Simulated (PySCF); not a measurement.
Dipole moment and polarisability of `C#C[C@H]1CC12CC2`

Compound: C7H8.
Geometry (GFN2-xTB, Å), atoms numbered from 1 in this order:
```xyz
15
C7H8 angstrom
C      2.6376    1.4325   -0.2731
C      1.7817    0.6338   -0.5273
C      0.7471   -0.3117   -0.8021
C      0.4629   -1.4107    0.2158
C     -0.4894   -0.2998    0.0266
C     -1.9386   -0.1176   -0.1969
C     -1.2115    0.6758    0.8683
H      3.3933    2.1289   -0.0655
H      0.6520   -0.5673   -1.8528
H      0.2087   -2.3909   -0.1624
H      1.0641   -1.4256    1.1140
H     -2.2655    0.4035   -1.0857
H     -2.6123   -0.9016    0.1199
H     -1.3930    0.4296    1.9046
H     -1.0415    1.7288    0.6948
```

Level: CAM-B3LYP/def2-SVPD (PySCF), static field, nuclei fixed, core orbitals frozen in the response. The polarisability tensor in these axes (au):

```
x   90.82 10.58 -1.74
y   10.58 75.98  1.79
z   -1.74  1.79 63.40
```

What are the eigenvalues, a third of the trace, and Δα (Δα² = ½Σ(αi − αj)² over the three pairs)?

Principal values 62.66, 71.21 and 96.34 au; mean 76.73 au = 11.37 Å³ = 12.65 × 10⁻⁴⁰ C²·m²/J; Δα = 30.32 au (40 % of the mean).

What is the dipole moment, and where does it point?

(-0.81, -0.51, 0.13) D, 0.97 D in size, pointing from the negative to the positive side. Measured along this direction, the outermost atoms are H8 at the negative end and H13 at the positive end.

How large is μ²/3kT at 500 K beside α?

In Gaussian units μ²/3kT = 4.50 Å³ against 11.37 Å³, a ratio of 0.40; the Debye molar polarisation (4π/3)N_A(α + μ²/3kT) is 40.0 cm³/mol, leaving out the vibrational part.

What are the principal values of the traceless quadrupole moment, Θ = ½Σq(3rr − r²1), about the centre of nuclear charge?

-3.54, -0.62, 4.16 D·Å. The values depend on the origin, since the dipole doesn't vanish. The electronic extent ⟨r²⟩ about the same centre is 780 bohr², a root-mean-square distance of 2.09 Å for the 50 electrons.

What would n − 1 = 2πNα be for an ideal gas of these molecules at 500 K and 1 atm, electronic part alone?

N = p/kT = 1.4678 × 10¹⁹ cm⁻³, so n − 1 = 2π × N × 11.37 × 10⁻²⁴ cm³ = 1049 × 10⁻⁶ at long wavelengths, for an ideal gas.

Find the Langevin capture rate constant for H3O+ (19.018 u) meeting this molecule (92.063 u), k = 2.342 × 10⁻⁹ cm³/s × √(α in Å³ / reduced mass in u).

The reduced mass is 15.76 u, so k = 1.99 × 10⁻⁹ cm³/s. The formula leaves out the permanent dipole, which adds to the capture rate.

Geometry: GFN2-xTB; no solvent, vibrations or thermal averaging.

The run behind these numbers computed excited states as well. On an x86-64 server with one thread, on a shared host, this took 34 s.
